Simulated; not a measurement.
Reactions of C2H10Si3 (`C=C([SiH3])[SiH2][SiH3]`).

Calculated with an electronic-structure code (gas phase, PBE0-D4/def2-TZVP geometries, no zero-point term in ΔE). CBS: MP2 limit from def2 TZ/QZ plus the TZ coupled-cluster correction, frozen cores. This one scheme is used for every species. DFT in def2-TZVPP. B3LYP here is the variant with VWN-RPA as its local correlation; programs differ in this. def2 core potentials past Kr. For Br, Ga, Ge, Mg, Sn outer-core shells are correlated without core-valence functions, which leaves a few kJ/mol of doubt a bond. Scalar relativity is left out up to krypton. Each species was taken in one conformer, which may not be the lowest.

| reaction | B3LYP-D4 (eV) | MP2/CBS(def2) (eV) | HF/CBS(def2) (eV) | CCSD(T)/CBS(def2) (eV) |
| --- | --- | --- | --- | --- |
| `C=C([SiH3])[SiH2][SiH3]` + `C[NH][SnH2][OH]` → `[OH][SnH2][NH][SiH3]` + `C=C(C)[SiH2][SiH3]` | -1.06 | -1.15 | -1.19 | -1.11 |
| `C=C([SiH3])[SiH2][SiH3]` + CH₃OH → `OC[SiH2][SiH3]` + `C=C[SiH3]` | 0.27 | 0.32 | 0.22 | 0.27 |
| `C=C([SiH3])[SiH2][SiH3]` + `[OH][Ga]([OH])[F]` → `[OH][Ga]([F])[O][SiH3]` + `C=C[SiH2][SiH3]` | -0.97 | -0.94 | -1.30 | -0.96 |
| `C=C([SiH3])[SiH2][SiH3]` + `[NH2][GeH3]` → `[SiH3][SiH2][NH][GeH3]` + `C=C[SiH3]` | -0.47 | -0.47 | -0.66 | -0.48 |
| `C=C([SiH3])[SiH2][SiH3]` + `CO[Si](O)(O)O` → `CO[Si](O)(O)O[SiH3]` + `C=C([SiH3])[SiH3]` | -1.14 | -1.18 | -1.50 | -1.13 |
| `C=C([SiH3])[SiH2][SiH3]` + HBr → `[SiH3][SiH2]Br` + `C=C[SiH3]` | -0.87 | -0.93 | -1.11 | -0.90 |
| `C=C([SiH3])[SiH2][SiH3]` + `[OH][Mg][Cl]` → `[SiH3][O][Mg][Cl]` + `C=C[SiH2][SiH3]` | -1.17 | -1.17 | -1.50 | -1.20 |
| `C=C([SiH3])[SiH2][SiH3]` + `[OH][GeH2][F]` → `[F][GeH2][O][SiH3]` + `C=C[SiH2][SiH3]` | -0.97 | -0.96 | -1.29 | -0.97 |
| `C=C([SiH3])[SiH2][SiH3]` + `C=C(S)Cl` → `C=C(Cl)S[SiH3]` + `C=C([SiH3])[SiH3]` | -0.52 | -0.65 | -0.61 | -0.55 |
| `C=C([SiH3])[SiH2][SiH3]` + `F[SiH3]` → `F[SiH2][SiH3]` + `C=C([SiH3])[SiH3]` | 0.09 | 0.13 | 0.04 | 0.10 |

Largest T1 diagnostic: 0.014, for `[OH][Ga]([OH])[F]`.

Wall-clock times of runs on species here (2 to 15 atoms): PBE0-D4/def2-TZVPP single point (25 runs), 0.5 to 5.5 s each on 2 to 4 threads, plus one NVIDIA H100 GPU for 2 of the runs; PBE0-D4/def2-TZVP vibrational analysis (18 runs), 3.5 s to 4.9 min each on 2 to 4 threads. They ran on various AMD EPYC, Arm Neoverse and Intel Xeon processors (where recorded). Some hosts and some GPUs were shared, so the times are rough. The program was a development build.
